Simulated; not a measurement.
```yaml
crystal:
  periodic: [false, false, false]
  atoms:
    - {symbol: C, position_ang: [0.129904, -1.426260, 0.836301]}
    - {symbol: S, position_ang: [1.325492, -0.488319, -0.199522]}
    - {symbol: Ti, position_ang: [0.050621, 1.281328, -0.754131]}
    - {symbol: Cl, position_ang: [-1.639604, 0.553621, -1.807507]}
    - {symbol: Cl, position_ang: [1.378138, 2.483494, -1.978278]}
    - {symbol: Cl, position_ang: [-0.554024, 2.331810, 1.034494]}
    - {symbol: H, position_ang: [-0.187772, -0.846104, 1.645805]}
    - {symbol: H, position_ang: [-0.768508, -1.676803, 0.130913]}
    - {symbol: H, position_ang: [0.562086, -2.293111, 1.186548]}
basis:
  gaussian: {orbitals: def2-TZVPD}
magnetization: {spin_polarized: true, initial_magnetization: 0}
hamiltonian: {xc: {name: HF}}
correlation: {active_space: {window: {electrons: 40, orbitals: 30}}}
scf: {lower_state_search: off}
output: {forces: true}
```

```sh
$ dft run in.yaml --threads 8 --pin off --events-out ev --progress --plain --max-ram 18278MiB
```

(1) How does the program answer? (An estimate is asked.)

Results:

(1) The program gave: The input was rejected before any iteration.
```
Error: invalid value for `correlation.active_space`: it starts from restricted Hartree–Fock orbitals; set hamiltonian.xc: hf without magnetization.spin_polarized
```
